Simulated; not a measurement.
C7H7O, charge -1, singlet, geometry from GFN2-xTB (a state made from the parent by changing its charge) (a gas-phase anion, which may not be bound at this level). Base run: BLYP/6-31G.

The input:
Input:
```yaml
crystal:
  periodic: [false, false, false]
  atoms:
    - {symbol: C, position_ang: [-2.80440527, -0.31983126, -0.10487125]}
    - {symbol: C, position_ang: [-1.31030712, -0.14421460, -0.03903161]}
    - {symbol: C, position_ang: [-0.45842550, -1.24544328, 0.02167452]}
    - {symbol: C, position_ang: [0.90566386, -1.10456067, 0.06658548]}
    - {symbol: C, position_ang: [1.54906595, 0.17461857, 0.05274247]}
    - {symbol: O, position_ang: [2.80199305, 0.31401844, 0.09373218]}
    - {symbol: C, position_ang: [0.64213935, 1.27991363, -0.01033464]}
    - {symbol: C, position_ang: [-0.72041835, 1.11651886, -0.05453417]}
    - {symbol: H, position_ang: [-3.14599719, -1.06490403, 0.61780869]}
    - {symbol: H, position_ang: [-3.12362154, -0.65598717, -1.09763053]}
    - {symbol: H, position_ang: [-3.31364917, 0.62097561, 0.10767569]}
    - {symbol: H, position_ang: [-0.89468189, -2.24362121, 0.03570709]}
    - {symbol: H, position_ang: [1.53818816, -1.98539958, 0.11611069]}
    - {symbol: H, position_ang: [1.06624796, 2.27906348, -0.02166704]}
    - {symbol: H, position_ang: [-1.36230838, 1.99571769, -0.10124677]}
basis:
  gaussian:
    orbitals: 6-31G
hamiltonian:
  xc: blyp
total_charge: -1
```

Variants of this job, named by their change:

```json
[
 {"change": "base", "ΔE vs base (kcal/mol)": "0.000"},
 {"change": "fitting.mean_field = def2-universal-JKFIT", "ΔE vs base (kcal/mol)": "-0.064"},
 {"change": "nuclear_model = gaussian", "ΔE vs base (kcal/mol)": "0.022"},
 {"change": "point_charge = charge:0.5 position_ang:2.4136, 1.6826, -5.4042", "ΔE vs base (kcal/mol)": "-27.62"},
 {"change": "fitting.mean_field = cc-pVTZ-JKFIT", "ΔE vs base (kcal/mol)": "-0.048"},
 {"change": "point_charge = charge:-1.0 position_ang:0.1238, -2.4247, 5.8876", "ΔE vs base (kcal/mol)": "48.83"},
 {"change": "final_grid = 4, 8, 17", "ΔE vs base (kcal/mol)": "0.249"},
 {"change": "lower_state_search = full", "ΔE vs base (kcal/mol)": "0.000"},
 {"change": "point_charge = charge:1.0 position_ang:2.1423, -5.7369, 1.1694", "ΔE vs base (kcal/mol)": "-54.27"},
 {"change": "accuracy = high", "ΔE vs base (kcal/mol)": "0.011"},
 {"change": "final_grid = 6, 12, 29", "ΔE vs base (kcal/mol)": "-0.008"}
]
```

A gas-phase anion may not be bound at this level; its values then depend on the basis.
